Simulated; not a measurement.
```yaml
crystal:
  periodic: [false, false, false]
  atoms:
    - {symbol: Co, position_ang: [-0.000818, 0.000735, 0.097110]}
    - {symbol: Br, position_ang: [-0.004003, -0.002566, 2.618386]}
    - {symbol: C, position_ang: [-0.000117, 0.005157, -1.751417]}
    - {symbol: O, position_ang: [0.000268, 0.008142, -2.944920]}
    - {symbol: C, position_ang: [1.901253, -0.001268, 0.256084]}
    - {symbol: O, position_ang: [3.083980, -0.003903, 0.408575]}
    - {symbol: C, position_ang: [-0.952454, 1.647339, 0.256791]}
    - {symbol: O, position_ang: [-1.544120, 2.671523, 0.408836]}
    - {symbol: C, position_ang: [-0.948120, -1.649145, 0.250748]}
    - {symbol: O, position_ang: [-1.535869, -2.676004, 0.399797]}
basis:
  gaussian: {orbitals: ANO-RCC-VTZP}
hamiltonian: {xc: {name: r2SCANh}, dispersion: d3bjatm}
scf: {omitted_lower_state_checks: [starts]}
output: {forces: true}
```

```sh
$ dft run in.yaml --threads 4 --pin off --events-out ev --progress --plain --max-ram 4787MiB
```

Output, abridged:

```
Functional definition: r2SCANh
2666 factors; their error is unknown
mean field evaluation 1: about -121159.5102 eV, gradient 1.2e2 eV
mean field evaluation 2: about -120739.2462 eV, gradient 4.1e2 eV
mean field evaluation 4: about -121110.5718 eV, gradient 2.3e2 eV
mean field evaluation 8: about -121175.9074 eV, gradient 2.1e-2 eV
mean field -121175.99594870 eV, -4453.1357150745 hartree, gradient 1.5e-5 eV, S^2 0.000000; 0 other end points of the search recorded, 0 dependent functions left out
reference -121175.99597366 eV, -4453.1357159921 hartree; 59, 59 occupied and 283, 283 virtual orbitals, 2666 factors
Total energy: -121176.11252903 eV, -4453.1399993229 hartree
Relativity: scalar
Atom 0 at    -0.000818     0.000735     0.097110 Å, force    -0.000085     0.001095    -0.507440 eV/Å
Atom 1 at    -0.004003    -0.002566     2.618386 Å, force     0.001924     0.000903    -1.077656 eV/Å
Atom 2 at    -0.000117     0.005157    -1.751417 Å, force     0.001912     0.010439    -4.342708 eV/Å
Atom 3 at     0.000268     0.008142    -2.944920 Å, force    -0.002084    -0.015203     6.116367 eV/Å
Atom 4 at     1.901253    -0.001268     0.256084 Å, force     4.502779    -0.011824     0.729722 eV/Å
Atom 5 at     3.083980    -0.003903     0.408575 Å, force    -6.062731     0.014330    -0.793570 eV/Å
Atom 6 at    -0.952454     1.647339     0.256791 Å, force    -2.250169     3.895448     0.725382 eV/Å
Atom 7 at    -1.544120     2.671523     0.408836 Å, force     3.032280    -5.249326    -0.790512 eV/Å
Atom 8 at    -0.948120    -1.649145     0.250748 Å, force    -2.235595    -3.909857     0.716392 eV/Å
Atom 9 at    -1.535869    -2.676004     0.399797 Å, force     3.011770     5.263996    -0.775977 eV/Å
Dipole moment:     0.000840     0.000741    -0.635201 e Å
Checks for a lower state left out: starts
```

Run time 64 s (4 threads of Arm Neoverse V2 on a shared host), peak host memory 1.7 GiB.

DK, ANO-RCC and x2c sets are all-electron and run with scalar relativity unless a key says otherwise.
